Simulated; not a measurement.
`CC(F)S[SiH3]` + `[OH][Cd][OH]` → `[OH][Cd][O][SiH3]` + `CC(F)S`  (ligand exchange at the Si–S bond)

Program: an electronic-structure code. Geometries: PBE0-D4/def2-TZVP. ΔE: electronic, gas phase. CBS: MP2 limit from def2 TZ/QZ plus the TZ coupled-cluster correction, frozen cores. DFT in def2-TZVPP. B3LYP here is the variant with VWN-RPA as its local correlation; programs differ in this. def2 core potentials past Kr. For Cd outer-core shells are correlated without core-valence functions, which leaves a few kJ/mol of doubt a bond. One conformer a species, not always the lowest.

CCSD(T)/CBS gives -55.1 kJ/mol.

**Question.** Another level gave -55.6 kJ/mol. Which?
A. PBE-D4/def2-TZVPP
B. HF/def2-TZVPP
C. B2PLYP/def2-TZVPP
D. B3LYP-D4/def2-TZVPP

**Answer.** D. B3LYP-D4 -55.6, B2PLYP -62.5, PBE-D4 -37.9, HF/def2-TZVPP -86.2 kJ/mol.

Largest T1 diagnostic among the species: 0.017.

From PBE to PBE0 (25 % exact exchange), in def2-TZVPP and without D4, ΔE moves by −8.2 kJ/mol. In def2-TZVPP, CCSD(T) changes the Hartree–Fock value by +23.8 kJ/mol (the triples alone add +4.2 kJ/mol) and MP2 changes it by +26.1 kJ/mol. The D4 term adds +5.7 kJ/mol with B3LYP and +3.2 kJ/mol with PBE0; it sums over pairs of atoms, weighted by their polarisabilities, and B3LYP, whose exchange is more repulsive, gets the larger term.

CCSD(T)/CBS has its own doubt, a few kJ/mol and more with outer-core shells, so smaller differences from it don't rank the levels.

Wall-clock times of runs on species here (5 to 12 atoms): PBE-D4/def2-TZVPP single point (4 runs), 0.5 to 7 s each; B3LYP-D4/def2-TZVPP single point (4 runs), 0.7 to 9 s each; PBE0-D4/def2-TZVP relaxation (4 runs), 12 to 83 s each; CCSD(T)/def2-TZVPP single point (4 runs), 11 s to 4.6 min each. They ran on 2 to 4 threads of various AMD EPYC, Arm Neoverse and Intel Xeon processors. The hosts were shared, so the times are rough. The program was a development build.
